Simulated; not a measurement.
**Nudged elastic band run: B2FH3O2**

Input:

```yaml
crystal:
  periodic: [false, false, false]
  atoms:
    - { symbol: O, position_ang: [-1.026593, 0.690712, 0.613628] }
    - { symbol: B, position_ang: [0.206272, 0.794128, 0.04215] }
    - { symbol: B, position_ang: [0.727909, -0.746383, -0.479249] }
    - { symbol: O, position_ang: [-0.121322, -1.777185, -0.259168] }
    - { symbol: F, position_ang: [1.87821, -1.032957, -1.075949] }
    - { symbol: H, position_ang: [-1.389583, 1.541471, 0.937346] }
    - { symbol: H, position_ang: [0.736927, 1.88436, -0.020037] }
    - { symbol: H, position_ang: [-0.919621, -1.411348, 0.185479] }
basis:
  gaussian: { orbitals: "6-31G*" }
hamiltonian:
  xc: lda
neb:
  order_check: false
  images: 9
  f_tol: 0.05
  max_iterations: 60
  final_atoms:
    - { symbol: O, position_ang: [-0.17779994, 1.6356789, 0.53103956] }
    - { symbol: B, position_ang: [0.504255, 0.51489244, 0.38274024] }
    - { symbol: B, position_ang: [0.39961942, -0.93770001, -0.40493844] }
    - { symbol: O, position_ang: [-0.1314491, -2.01077053, 0.23002542] }
    - { symbol: F, position_ang: [0.97070159, -1.10316733, -1.60602172] }
    - { symbol: H, position_ang: [-1.58221991, 2.29726259, 0.04216214] }
    - { symbol: H, position_ang: [0.13630612, 2.36964749, 1.08097553] }
    - { symbol: H, position_ang: [-0.02721418, -2.82304555, -0.31178273] }
  initial_path:
    images:
      - { positions_ang: [[-1.026593, 0.690712, 0.613628], [0.206272, 0.794128, 0.04215], [0.727909, -0.746383, -0.479249], [-0.121322, -1.777185, -0.259168], [1.87821, -1.032957, -1.075949], [-1.389583, 1.541471, 0.937346], [0.736927, 1.88436, -0.020037], [-0.919621, -1.411348, 0.185479]] }
      - { positions_ang: [[-0.96816538, 0.80264419, 0.63867683], [0.23784105, 0.81149871, 0.0194249], [0.677239, -0.73430646, -0.50296757], [-0.18838745, -1.75233742, -0.26368324], [1.83290549, -1.04523481, -1.13930183], [-1.40242675, 1.5562388, 0.76191763], [0.67920243, 1.84327959, 0.16655649], [-0.7760094, -1.53898459, 0.26357679]] }
      - { positions_ang: [[-0.90973775, 0.91457637, 0.66372566], [0.2694101, 0.82886943, -0.00330021], [0.62656899, -0.72222992, -0.52668614], [-0.25545289, -1.72748985, -0.26819848], [1.78760099, -1.05751262, -1.20265467], [-1.41527049, 1.5710066, 0.58648926], [0.62147785, 1.80219917, 0.35314998], [-0.6323978, -1.66662117, 0.34167459]] }
      - { positions_ang: [[-0.85131013, 1.02650856, 0.68877448], [0.30097915, 0.84624014, -0.02602531], [0.57589899, -0.71015339, -0.55040471], [-0.32251834, -1.70264227, -0.27271372], [1.74229648, -1.06979043, -1.2660075], [-1.42811424, 1.5857744, 0.4110609], [0.56375328, 1.76111876, 0.53974347], [-0.4887862, -1.79425776, 0.41977238]] }
      - { positions_ang: [[-0.79288251, 1.13844074, 0.71382331], [0.3325482, 0.86361085, -0.04875042], [0.52522899, -0.69807685, -0.57412328], [-0.38958379, -1.6777947, -0.27722895], [1.69699198, -1.08206824, -1.32936034], [-1.44095798, 1.6005422, 0.23563253], [0.50602871, 1.72003834, 0.72633696], [-0.3451746, -1.92189434, 0.49787018]] }
      - { positions_ang: [[-0.73445489, 1.25037293, 0.73887214], [0.36411725, 0.88098156, -0.07147552], [0.47455899, -0.68600031, -0.59784184], [-0.45664923, -1.65294712, -0.28174419], [1.65168747, -1.09434605, -1.39271317], [-1.45380173, 1.61531, 0.06020416], [0.44830414, 1.67895793, 0.91293045], [-0.201563, -2.04953093, 0.57596797]] }
      - { positions_ang: [[-0.6231239, 1.32743412, 0.69730562], [0.3921448, 0.80776374, 0.01936763], [0.45957107, -0.73634025, -0.55926116], [-0.39160921, -1.7245118, -0.17939027], [1.5154903, -1.09611031, -1.43537488], [-1.47948537, 1.75170051, 0.05659576], [0.38590453, 1.81709584, 0.94653947], [-0.16669324, -2.20423385, 0.39841783]] }
      - { positions_ang: [[-0.51179291, 1.40449532, 0.65573911], [0.42017235, 0.73454592, 0.11021078], [0.44458316, -0.78668019, -0.52068048], [-0.32656918, -1.79607649, -0.07703635], [1.37929312, -1.09787456, -1.47803659], [-1.505169, 1.88809103, 0.05298735], [0.32350493, 1.95523375, 0.98014848], [-0.13182347, -2.35893678, 0.22086769]] }
      - { positions_ang: [[-0.40046192, 1.48155651, 0.61417259], [0.4481999, 0.66132809, 0.20105394], [0.42959525, -0.83702013, -0.4820998], [-0.26152915, -1.86764117, 0.02531757], [1.24309594, -1.09963882, -1.5206983], [-1.53085264, 2.02448155, 0.04937895], [0.26110533, 2.09337167, 1.0137575], [-0.09695371, -2.5136397, 0.04331755]] }
      - { positions_ang: [[-0.28913093, 1.55861771, 0.57260607], [0.47622745, 0.58811027, 0.29189709], [0.41460733, -0.88736007, -0.44351912], [-0.19648912, -1.93920585, 0.1276715], [1.10689877, -1.10140308, -1.56336001], [-1.55653628, 2.16087207, 0.04577055], [0.19870572, 2.23150958, 1.04736651], [-0.06208395, -2.66834263, -0.13423259]] }
      - { positions_ang: [[-0.17779994, 1.6356789, 0.53103956], [0.504255, 0.51489244, 0.38274024], [0.39961942, -0.93770001, -0.40493844], [-0.1314491, -2.01077053, 0.23002542], [0.97070159, -1.10316733, -1.60602172], [-1.58221991, 2.29726259, 0.04216214], [0.13630612, 2.36964749, 1.08097553], [-0.02721418, -2.82304555, -0.31178273]] }
```

Run as:

```bash
$ dft run input.yaml --threads 1 --pin off --max-ram 2048MiB --backend cpu --events-out ev --progress --plain --runs-dir out
```

Output, in part (warnings, iteration lines):

```
NEB end point (image 0): max|allowed force component| = 3.145e-3 eV/Å (the criterion of neb.relax_end_points is 1.000e-2)
NEB end point (image 10): max|allowed force component| = 1.474e-2 eV/Å (the criterion of neb.relax_end_points is 1.000e-2)
NEB iter   1: max|band force component| = 5.037e1 eV/Å  barrier→ = 11.5389 eV  barrier← = 6.6694 eV  Δτ_max = 0.2000 Å  (383 SCF iters)
NEB iter   2: max|band force component| = 4.958e0 eV/Å  barrier→ = 5.7010 eV  barrier← = 0.8314 eV  Δτ_max = 0.2000 Å  (320 SCF iters)
NEB iter   3: max|band force component| = 3.336e0 eV/Å  barrier→ = 5.4738 eV  barrier← = 0.6043 eV  Δτ_max = 0.2000 Å  (298 SCF iters)
NEB iter   4: max|band force component| = 2.988e0 eV/Å  barrier→ = 5.1578 eV  barrier← = 0.2883 eV  Δτ_max = 0.2000 Å  (316 SCF iters)
NEB iter   5: max|band force component| = 3.185e0 eV/Å  barrier→ = 5.1399 eV  barrier← = 0.2703 eV  Δτ_max = 0.1007 Å  (301 SCF iters)
NEB iter   6: max|band force component| = 2.942e0 eV/Å  barrier→ = 5.0947 eV  barrier← = 0.2251 eV  Δτ_max = 0.1002 Å  (268 SCF iters)
NEB iter   7: max|band force component| = 1.669e0 eV/Å  barrier→ = 5.0219 eV  barrier← = 0.1523 eV  Δτ_max = 0.1017 Å  (284 SCF iters)
NEB iter   8: max|band force component| = 5.136e-1 eV/Å  barrier→ = 5.0011 eV  barrier← = 0.1315 eV  Δτ_max = 0.2000 Å  (268 SCF iters)
NEB iter   9: max|band force component| = 8.151e-1 eV/Å  barrier→ = 4.9988 eV  barrier← = 0.1292 eV  Δτ_max = 0.1006 Å  (284 SCF iters)
NEB iter  10: max|band force component| = 7.545e-1 eV/Å  barrier→ = 4.9943 eV  barrier← = 0.1248 eV  Δτ_max = 0.1007 Å  (264 SCF iters)
NEB iter  11: max|band force component| = 2.763e-1 eV/Å  barrier→ = 4.9955 eV  barrier← = 0.1259 eV  CI = image 8  Δτ_max = 0.1985 Å  (271 SCF iters)
NEB iter  12: max|band force component| = 6.692e-1 eV/Å  barrier→ = 5.0027 eV  barrier← = 0.1332 eV  CI = image 8  Δτ_max = 0.1005 Å  (286 SCF iters)
NEB iter  13: max|band force component| = 4.809e-1 eV/Å  barrier→ = 5.0041 eV  barrier← = 0.1346 eV  CI = image 8  Δτ_max = 0.1016 Å  (264 SCF iters)
NEB iter  14: max|band force component| = 3.589e-1 eV/Å  barrier→ = 4.9967 eV  barrier← = 0.1272 eV  CI = image 8  Δτ_max = 0.1004 Å  (268 SCF iters)
NEB iter  15: max|band force component| = 4.170e-1 eV/Å  barrier→ = 4.9916 eV  barrier← = 0.1220 eV  CI = image 8  Δτ_max = 0.0502 Å  (271 SCF iters)
NEB iter  16: max|band force component| = 3.792e-1 eV/Å  barrier→ = 4.9869 eV  barrier← = 0.1173 eV  CI = image 8  Δτ_max = 0.0499 Å  (274 SCF iters)
NEB iter  17: max|band force component| = 3.350e-1 eV/Å  barrier→ = 4.9835 eV  barrier← = 0.1140 eV  CI = image 8  Δτ_max = 0.0502 Å  (273 SCF iters)
NEB iter  18: max|band force component| = 2.683e-1 eV/Å  barrier→ = 4.9785 eV  barrier← = 0.1090 eV  CI = image 8  Δτ_max = 0.0502 Å  (267 SCF iters)
NEB iter  19: max|band force component| = 2.407e-1 eV/Å  barrier→ = 4.9755 eV  barrier← = 0.1060 eV  CI = image 8  Δτ_max = 0.1012 Å  (265 SCF iters)
NEB iter  20: max|band force component| = 1.811e-1 eV/Å  barrier→ = 4.9703 eV  barrier← = 0.1008 eV  CI = image 8  Δτ_max = 0.1016 Å  (261 SCF iters)
NEB iter  21: max|band force component| = 2.312e-1 eV/Å  barrier→ = 4.9653 eV  barrier← = 0.0957 eV  CI = image 8  Δτ_max = 0.0501 Å  (265 SCF iters)
NEB iter  22: max|band force component| = 1.690e-1 eV/Å  barrier→ = 4.9619 eV  barrier← = 0.0923 eV  CI = image 8  Δτ_max = 0.0500 Å  (265 SCF iters)
NEB iter  23: max|band force component| = 1.662e-1 eV/Å  barrier→ = 4.9587 eV  barrier← = 0.0891 eV  CI = image 8  Δτ_max = 0.0500 Å  (265 SCF iters)
NEB iter  24: max|band force component| = 1.849e-1 eV/Å  barrier→ = 4.9564 eV  barrier← = 0.0868 eV  CI = image 8  Δτ_max = 0.0500 Å  (268 SCF iters)
NEB iter  25: max|band force component| = 2.013e-1 eV/Å  barrier→ = 4.9544 eV  barrier← = 0.0848 eV  CI = image 8  Δτ_max = 0.0500 Å  (267 SCF iters)
NEB iter  26: max|band force component| = 1.934e-1 eV/Å  barrier→ = 4.9521 eV  barrier← = 0.0825 eV  CI = image 8  Δτ_max = 0.0500 Å  (267 SCF iters)
NEB iter  27: max|band force component| = 2.541e-1 eV/Å  barrier→ = 4.9519 eV  barrier← = 0.0824 eV  CI = image 8  Δτ_max = 0.0250 Å  (262 SCF iters)
NEB iter  28: max|band force component| = 2.554e-1 eV/Å  barrier→ = 4.9557 eV  barrier← = 0.0862 eV  CI = image 8  Δτ_max = 0.0242 Å  (270 SCF iters)
NEB iter  29: max|band force component| = 3.280e-1 eV/Å  barrier→ = 4.9611 eV  barrier← = 0.0915 eV  CI = image 8  Δτ_max = 0.0471 Å  (264 SCF iters)
NEB iter  30: max|band force component| = 3.995e-1 eV/Å  barrier→ = 4.9668 eV  barrier← = 0.0973 eV  CI = image 8  Δτ_max = 0.0998 Å  (275 SCF iters)
NEB iter  31: max|band force component| = 4.626e-1 eV/Å  barrier→ = 4.9752 eV  barrier← = 0.1056 eV  CI = image 8  Δτ_max = 0.2000 Å  (261 SCF iters)
NEB iter  32: max|band force component| = 5.318e-1 eV/Å  barrier→ = 4.9859 eV  barrier← = 0.1164 eV  CI = image 8  Δτ_max = 0.2000 Å  (277 SCF iters)
NEB iter  33: max|band force component| = 8.500e-1 eV/Å  barrier→ = 5.0015 eV  barrier← = 0.1320 eV  CI = image 8  Δτ_max = 0.1005 Å  (288 SCF iters)
NEB iter  34: max|band force component| = 8.752e-1 eV/Å  barrier→ = 5.0189 eV  barrier← = 0.1494 eV  CI = image 8  Δτ_max = 0.2000 Å  (264 SCF iters)
NEB iter  35: max|band force component| = 1.260e0 eV/Å  barrier→ = 5.0291 eV  barrier← = 0.1596 eV  CI = image 8  Δτ_max = 0.2000 Å  (285 SCF iters)
NEB iter  36: max|band force component| = 8.396e-1 eV/Å  barrier→ = 5.0075 eV  barrier← = 0.1380 eV  CI = image 8  Δτ_max = 0.2000 Å  (276 SCF iters)
NEB iter  37: max|band force component| = 6.380e-1 eV/Å  barrier→ = 4.9964 eV  barrier← = 0.1268 eV  CI = image 8  Δτ_max = 0.1998 Å  (287 SCF iters)
NEB iter  38: max|band force component| = 5.661e-1 eV/Å  barrier→ = 4.9641 eV  barrier← = 0.0946 eV  CI = image 8  Δτ_max = 0.1985 Å  (279 SCF iters)
NEB iter  39: max|band force component| = 9.283e-1 eV/Å  barrier→ = 4.9636 eV  barrier← = 0.0940 eV  CI = image 9  Δτ_max = 0.2000 Å  (267 SCF iters)
NEB iter  40: max|band force component| = 1.089e0 eV/Å  barrier→ = 5.0184 eV  barrier← = 0.1489 eV  CI = image 8  Δτ_max = 0.1005 Å  (272 SCF iters)
NEB iter  41: max|band force component| = 1.044e0 eV/Å  barrier→ = 4.9787 eV  barrier← = 0.1092 eV  CI = image 8  Δτ_max = 0.1007 Å  (263 SCF iters)
NEB iter  42: max|band force component| = 8.440e-1 eV/Å  barrier→ = 4.9731 eV  barrier← = 0.1036 eV  CI = image 9  Δτ_max = 0.1006 Å  (268 SCF iters)
NEB iter  43: max|band force component| = 6.874e-1 eV/Å  barrier→ = 4.9822 eV  barrier← = 0.1126 eV  CI = image 9  Δτ_max = 0.1540 Å  (263 SCF iters)
NEB iter  44: max|band force component| = 5.384e-1 eV/Å  barrier→ = 4.9977 eV  barrier← = 0.1281 eV  CI = image 8  Δτ_max = 0.2000 Å  (269 SCF iters)
NEB iter  45: max|band force component| = 9.614e-1 eV/Å  barrier→ = 5.0075 eV  barrier← = 0.1379 eV  CI = image 9  Δτ_max = 0.0999 Å  (270 SCF iters)
NEB iter  46: max|band force component| = 6.146e-1 eV/Å  barrier→ = 4.9930 eV  barrier← = 0.1235 eV  CI = image 9  Δτ_max = 0.2000 Å  (270 SCF iters)
NEB iter  47: max|band force component| = 1.374e0 eV/Å  barrier→ = 5.3333 eV  barrier← = 0.4638 eV  CI = image 8  Δτ_max = 0.1010 Å  (274 SCF iters)
NEB iter  48: max|band force component| = 1.963e0 eV/Å  barrier→ = 5.3516 eV  barrier← = 0.4820 eV  CI = image 8  Δτ_max = 0.0501 Å  (265 SCF iters)
NEB iter  49: max|band force component| = 1.208e0 eV/Å  barrier→ = 5.2417 eV  barrier← = 0.3722 eV  CI = image 8  Δτ_max = 0.1004 Å  (260 SCF iters)
NEB iter  50: max|band force component| = 7.258e-1 eV/Å  barrier→ = 5.1453 eV  barrier← = 0.2758 eV  CI = image 8  Δτ_max = 0.0712 Å  (249 SCF iters)
NEB iter  51: max|band force component| = 7.416e-1 eV/Å  barrier→ = 5.1069 eV  barrier← = 0.2374 eV  CI = image 8  Δτ_max = 0.1318 Å  (251 SCF iters)
NEB iter  52: max|band force component| = 8.320e-1 eV/Å  barrier→ = 5.2577 eV  barrier← = 0.3881 eV  CI = image 8  Δτ_max = 0.1951 Å  (261 SCF iters)
NEB iter  53: max|band force component| = 1.147e0 eV/Å  barrier→ = 5.6755 eV  barrier← = 0.8060 eV  CI = image 8  Δτ_max = 0.1018 Å  (267 SCF iters)
NEB iter  54: max|band force component| = 1.189e0 eV/Å  barrier→ = 5.7654 eV  barrier← = 0.8959 eV  CI = image 8  Δτ_max = 0.1990 Å  (274 SCF iters)
NEB iter  55: max|band force component| = 1.655e0 eV/Å  barrier→ = 5.7705 eV  barrier← = 0.9010 eV  CI = image 8  Δτ_max = 0.1811 Å  (265 SCF iters)
NEB iter  56: max|band force component| = 2.103e0 eV/Å  barrier→ = 5.1106 eV  barrier← = 0.2411 eV  CI = image 8  Δτ_max = 0.0956 Å  (266 SCF iters)
NEB iter  57: max|band force component| = 2.640e0 eV/Å  barrier→ = 4.9658 eV  barrier← = 0.0962 eV  CI = image 9  Δτ_max = 0.1791 Å  (241 SCF iters)
NEB iter  58: max|band force component| = 3.821e0 eV/Å  barrier→ = 4.9658 eV  barrier← = 0.0962 eV  CI = image 9  Δτ_max = 0.2000 Å  (256 SCF iters)
NEB iter  59: max|band force component| = 6.796e0 eV/Å  barrier→ = 4.9658 eV  barrier← = 0.0962 eV  CI = image 9  Δτ_max = 0.1001 Å  (264 SCF iters)
NEB iter  60: max|band force component| = 2.203e0 eV/Å  barrier→ = 4.9658 eV  barrier← = 0.0962 eV  CI = image 9  Δτ_max = 0.1997 Å  (263 SCF iters)
Error: NEB band did not converge after 60 iterations: max|band force component| = 2.20e0 eV/Å (threshold 5.0e-2); raise `neb.max_iterations` in a new run, which can start from the last band evaluated (`neb.initial_path`, with `crystal.atoms` and `neb.final_atoms` set to its first and last images), …
```

It did not converge within its limit. The band didn't meet its force threshold, so its energies are provisional: the largest band force was still 2.20 eV/Å, and over the last iterations the top stayed at 4.97 eV. Neighbouring images lie up to 1.6 Å apart, so the band is torn or far too coarse. Inner images lie below an end point, which means an intermediate or an end that isn't the lowest structure nearby. The orbitals stay closed-shell, which can raise the energy where a bond breaks towards radicals; this wasn't checked here.

Final band (atoms are numbered from 1 in the order of the input):

```csv
image,path coordinate (Å),energy (eV),O1–H6 (Å),B2–H7 (Å),O1–H7 (Å)
0,0.00,0.00,0.98,1.21,2.22
1,1.61,0.11,0.98,1.22,2.21
2,3.21,0.14,0.98,1.22,2.21
3,4.82,0.13,0.98,1.23,2.15
4,6.43,0.17,0.99,1.21,2.17
5,8.03,0.11,0.98,1.21,2.15
6,9.64,0.08,0.98,1.21,2.15
7,11.24,-0.03,0.98,1.21,2.17
8,12.85,1.85,0.96,1.19,1.73
9,14.17,4.97,1.12,2.04,0.98
10,15.69,4.87,1.63,2.02,0.97
```

Run time: 17 min on 1 thread of Arm Neoverse N1, on a shared host, peak memory 0.14 GiB.
